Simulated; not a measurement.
Task: These are the eigenvalues of the occupied orbitals of an atom or ion with whole-number occupations (eV). Method: scalar-relativistic Kohn-Sham, r2SCAN, spin-polarised, spherical densities, finite nucleus; meta-GGA in the generalised Kohn-Sham scheme; Fermi nuclear charge, rms radius of each element as measured or else 0.836 A^(1/3) + 0.57 fm; computed with a radial shooting solver on a logarithmic mesh with Libxc functionals.

orbital  eigenvalue
1s up     -98678.50
1s down   -98678.46
2s up     -18010.24
2s down   -18010.24
2p up     -15275.43
2p down   -15275.41
3s up     -4437.347
3s down   -4437.336
3p up     -3660.930
3p down   -3660.914
3d up     -2914.208
3d down   -2914.191
4s up     -1072.889
4s down   -1072.857
4p up     -817.6611
4p down   -817.6288
4d up     -535.4592
4d down   -535.4221
4f up     -228.4478
4f down   -228.4058
5s up     -214.5646
5s down   -214.4698
5p up     -140.1587
5p down   -140.0980
5d up      -56.8188
5d down    -56.7016
6s up      -31.8224
6s down    -31.0151
6p up      -16.6770
6p down    -15.8040

Which element is it, and in what charge state? The configuration may be excited. Open shells, if any, are filled with parallel spins first.

Result: Z = 86, radon, charge +1: Rn+ in [Hg] 6p5. The list shows which subshells hold electrons but not how many an open one holds; the 1s level, -3626.4 hartree, gives Z - s = 85.2 by -(Z - s)^2/2, which with screening and relativity narrows Z to a few neighbours, and the depths of the outer levels then fix element, charge and occupations together.

Cost: the calculation behind this took 0.37 s on one thread (processor not recorded).
